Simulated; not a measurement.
Someone proposes this structure and relaxes it. Al(Me)2(OSiH3) (intended: SMILES [CH3][Al]([CH3])[O][SiH3]), bond Al1-C2 stretched by 1.4 A.

```xyz
14

Al    -0.1977     0.2646     0.3991
C      2.3870     2.2336    -0.5765
H      3.3594     1.7718    -0.3758
H      2.3802     3.1953    -0.0589
H      2.3638     2.4385    -1.6511
C     -1.4400     0.5558     1.9303
H     -2.0886    -0.3136     2.0770
H     -2.0925     1.4201     1.7846
H     -0.9109     0.7320     2.8695
O     -0.4749    -1.1346    -0.5045
Si    -0.7636    -2.5138    -1.3127
H     -1.9791    -3.1068    -0.7478
H      0.4005    -3.3800    -1.1120
H     -0.9439    -2.1632    -2.7216
```
Charge 0, spin multiplicity 1.

Method: PBE0/def2-TZVP, restricted.

After 25 energy evaluations the energy has fallen by 81.4 kcal/mol and the intended bonds are there. Against the start: Newly counted as bonds: Al1–C2 (3.39 → 1.95 Å). The end point (C1): very flat minimum (lowest mode 7 cm⁻¹; its symmetry is not resolved).

Final geometry:
```xyz
14

Al     0.1285     0.4940     0.2747
C      1.6114     1.6327    -0.2692
H      2.5688     1.1265    -0.1055
H      1.6406     2.5779     0.2785
H      1.5627     1.8623    -1.3381
C     -1.0621     0.8732     1.7691
H     -1.7595     0.0569     1.9695
H     -1.6529     1.7754     1.5758
H     -0.4966     1.0686     2.6861
O     -0.1265    -0.9189    -0.6249
Si    -0.5113    -2.3020    -1.3719
H     -1.6973    -2.9407    -0.7359
H      0.6258    -3.2603    -1.3056
H     -0.8319    -2.0460    -2.8029
```

Bonds are judged by distance (1.2 times the sum of covalent radii, 1.32 for bridging hydrogen, 1.5 where pieces are held stiffly; atoms across a flat four-ring of two O, N, S or halogen bridges, and doubly bridged s-block atoms, are not joined).
